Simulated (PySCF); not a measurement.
# A small calculation by hand: entropy of an ideal gas

B(H)2(F)(OH2) (BFH₄O), SMILES BF.O (of its parts, which are bonded in the computed structure), neutral, multiplicity 1.

Coordinates come from a r2SCAN-D4/def2-TZVP optimisation.

r2SCAN-D4/def2-TZVP run with PySCF gives the harmonic wavenumbers 148, 302, 406, 624, 683, 976, 1033, 1057, 1154, 1262, 1631, 2496, 2562, 3718, 3814 cm⁻¹ and the rotational temperatures 1.5337, 0.4159, 0.3602 K. The molar mass is 49.84 g/mol, the symmetry number 1, the spin multiplicity 1.

### Question
Work out the entropy at 298.15 K and 1 atm in the rigid-rotor, harmonic-oscillator model.

### Answer

Translation (Sackur–Tetrode at 1 atm): S = R[1.5 ln M + 2.5 ln T − 1.16487] = 157.5 J/(mol K).
Rotation: q = (√π/σ) T^1.5/√(θA θB θC) = 19000, S = R[ln q + 3/2] = 94.4 J/(mol K).
Vibration: with u = 1.4388 ν/T, each mode gives R[u/(e^u − 1) − ln(1 − e^−u)]:
| ν (cm⁻¹) | modes | u | S (J/(mol K)) |
|---|---|---|---|
| 148 | 1 | 0.71 | 11.29 |
| 302 | 1 | 1.46 | 5.88 |
| 406 | 1 | 1.96 | 3.94 |
| 624 | 1 | 3.01 | 1.72 |
| 683 | 1 | 3.30 | 1.37 |
| 976 | 1 | 4.71 | 0.43 |
| 1033 | 1 | 4.98 | 0.34 |
| 1057 | 1 | 5.10 | 0.31 |
| 1154 | 1 | 5.57 | 0.21 |
| 1262 | 1 | 6.09 | 0.13 |
| 1631 | 1 | 7.87 | 0.03 |
The stiffer modes add less than 0.005 each. Sum 25.6 J/(mol K).
Spin: R ln 1 = 0.0 J/(mol K).
Total 277.5 J/(mol K); the program's own thermochemistry gives 277.5. Translation makes up 57 % and vibration 9 %. Anharmonicity, hindered rotation and orbital degeneracy are left out.
